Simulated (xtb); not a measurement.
xtb input (GFN1-xTB):

```bash
xtb mol.xyz --gfn 1 --sp --chrg 0 --uhf 0
```
mol.xyz:
```
2

Cs    -0.00000000    -0.00000000    -1.88345197
Au     0.00000000     0.00000000     1.31126403
```

Output:

```
           -------------------------------------------------
          |                Calculation Setup                |
           -------------------------------------------------

           -------------------------------------------------
          |                 G F N 1 - x T B                 |
           -------------------------------------------------

        Reference                      10.1021/acs.jctc.7b00118
      * Hamiltonian:
        H0-scaling (s, p, d)           1.850000    2.250000    2.000000
        zeta-weighting                 0.000000
      * Dispersion:
        s8                             2.400000
        a1                             0.630000
        a2                             5.000000
        s9                             0.000000
      * Repulsion:
        kExp                           1.500000
        rExp                           1.000000
      * Coulomb:
        alpha                          2.000000
        third order                    atomic
        anisotropic                    false
      * Halogen bond correction:
        rad-scale                      1.300000
        damping                        0.440000

          ...................................................
          :                      SETUP                      :
          :.................................................:
          :  # basis functions                  14          :
          :  # atomic orbitals                  13          :
          :  # shells                            5          :
          :  # electrons                        12          :
          :  # halogen bonds                     0          :
          :  max. iterations                   250          :
          :  Hamiltonian                  GFN1-xTB          :
          :  restarted?                      false          :
          :  GBSA solvation                  false          :
          :  PC potential                    false          :
          :  electronic temp.          300.0000000     K    :
          :  accuracy                    1.0000000          :
          :  -> integral cutoff          0.2500000E+02      :
          :  -> integral neglect         0.1000000E-07      :
          :  -> SCF convergence          0.1000000E-05 Eh   :
          :  -> wf. convergence          0.2000000E-04 e    :
          :  Broyden damping             0.4000000          :
          :  net charge                          0          :
          :  unpaired electrons                  0          :
          ...................................................

 iter      E             dE          RMSdq      gap      omega  full diag
   1     -3.8755285 -0.387553E+01  0.184E+01    0.97       0.0  T
   2     -4.2096642 -0.334136E+00  0.716E+00    3.50       1.0  T
   3     -4.2472143 -0.375501E-01  0.392E+00    2.52       1.0  T
   4     -4.2403477  0.686663E-02  0.266E+00    1.77       1.0  T
   5     -4.2504613 -0.101136E-01  0.388E-01    2.26       1.0  T
   6     -4.2507203 -0.259054E-03  0.131E-01    2.15       1.0  T
   7     -4.2507425 -0.221266E-04  0.322E-02    2.17       2.2  T
   8     -4.2507429 -0.423072E-06  0.172E-02    2.17       4.1  T
   9     -4.2507432 -0.277038E-06  0.128E-04    2.18     550.8  T
  10     -4.2507432 -0.155040E-10  0.252E-05    2.18    2801.5  T

   *** convergence criteria satisfied after 10 iterations ***

         #    Occupation            Energy/Eh            Energy/eV
      -------------------------------------------------------------
         1        2.0000           -0.3910871             -10.6420
         2        2.0000           -0.3910871             -10.6420
         3        2.0000           -0.3910442             -10.6409
         4        2.0000           -0.3910021             -10.6397
         5        2.0000           -0.3910021             -10.6397
         6        2.0000           -0.3210667              -8.7367 (HOMO)
         7                         -0.2410552              -6.5594 (LUMO)
         8                         -0.2044374              -5.5630
         9                         -0.2044374              -5.5630
        10                         -0.1601262              -4.3573
        11                         -0.0743969              -2.0244
       ...                                ...                  ...
        13                          0.1098792               2.9900
      -------------------------------------------------------------
                  HL-Gap            0.0800115 Eh            2.1772 eV
             Fermi-level           -0.2810610 Eh           -7.6481 eV

 SCC (total)                   0 d,  0 h,  0 min,  0.001 sec
 SCC setup                      ...        0 min,  0.000 sec (  4.344%)
 Dispersion                     ...        0 min,  0.000 sec (  2.139%)
 classical contributions        ...        0 min,  0.000 sec (  0.903%)
 integral evaluation            ...        0 min,  0.000 sec ( 23.809%)
 iterations                     ...        0 min,  0.001 sec ( 44.885%)
 molecular gradient             ...        0 min,  0.000 sec ( 18.255%)
 printout                       ...        0 min,  0.000 sec (  5.238%)

         :::::::::::::::::::::::::::::::::::::::::::::::::::::
         ::                     SUMMARY                     ::
         :::::::::::::::::::::::::::::::::::::::::::::::::::::
         :: total energy              -4.248739636651 Eh    ::
         :: gradient norm              0.000571891284 Eh/a0 ::
         :: HOMO-LUMO gap              2.177224464212 eV    ::
         ::.................................................::
         :: SCC energy                -4.250743172566 Eh    ::
         :: -> electrostatic           0.009907558425 Eh    ::
         :: repulsion energy           0.002245848044 Eh    ::
         :: dispersion energy         -0.000242312129 Eh    ::
         :: halogen bond corr.         0.000000000000 Eh    ::
         :: add. restraining           0.000000000000 Eh    ::
         :: total charge              -0.000000000000 e     ::
         :::::::::::::::::::::::::::::::::::::::::::::::::::::

           -------------------------------------------------
          |                Property Printout                |
           -------------------------------------------------

    * Orbital Energies and Occupations

         #    Occupation            Energy/Eh            Energy/eV
      -------------------------------------------------------------
         1        2.0000           -0.3910871             -10.6420
         2        2.0000           -0.3910871             -10.6420
         3        2.0000           -0.3910442             -10.6409
         4        2.0000           -0.3910021             -10.6397
         5        2.0000           -0.3910021             -10.6397
         6        2.0000           -0.3210667              -8.7367 (HOMO)
         7                         -0.2410552              -6.5594 (LUMO)
         8                         -0.2044374              -5.5630
         9                         -0.2044374              -5.5630
        10                         -0.1601262              -4.3573
        11                         -0.0743969              -2.0244
        12                         -0.0743969              -2.0244
        13                          0.1098792               2.9900
      -------------------------------------------------------------
                  HL-Gap            0.0800115 Eh            2.1772 eV
             Fermi-level           -0.2810610 Eh           -7.6481 eV

  Mulliken/CM5 charges         n(s)   n(p)   n(d)
     1Cs    0.29390  0.31550   0.403  0.303  0.000
     2Au   -0.29390 -0.31550   1.294  0.003  9.996

Wiberg/Mayer (AO) data.
Note: The following floating-point exceptions are signalling: IEEE_DENORMAL
normal termination of xtb
largest (>0.10) Wiberg bond orders for each atom

 ---------------------------------------------------------------------------
     #   Z sym  total        # sym  WBO       # sym  WBO       # sym  WBO
 ---------------------------------------------------------------------------
     1  55 Cs   0.918 --     2 Au   0.918
     2  79 Au   0.918 --     1 Cs   0.918
 ---------------------------------------------------------------------------

Topologies differ in total number of bonds
Writing topology from bond orders to xtbtopo.mol

 dipole moment from electron density (au)
     X       Y       Z
  -0.0000   0.0000  -4.8032  total (Debye):   12.209

           -------------------------------------------------
          | TOTAL ENERGY               -4.248739636651 Eh   |
          | GRADIENT NORM               0.000571891284 Eh/α |
          | HOMO-LUMO GAP               2.177224464212 eV   |
           -------------------------------------------------

------------------------------------------------------------------------
------------------------------------------------------------------------
 total:
 SCF:
```
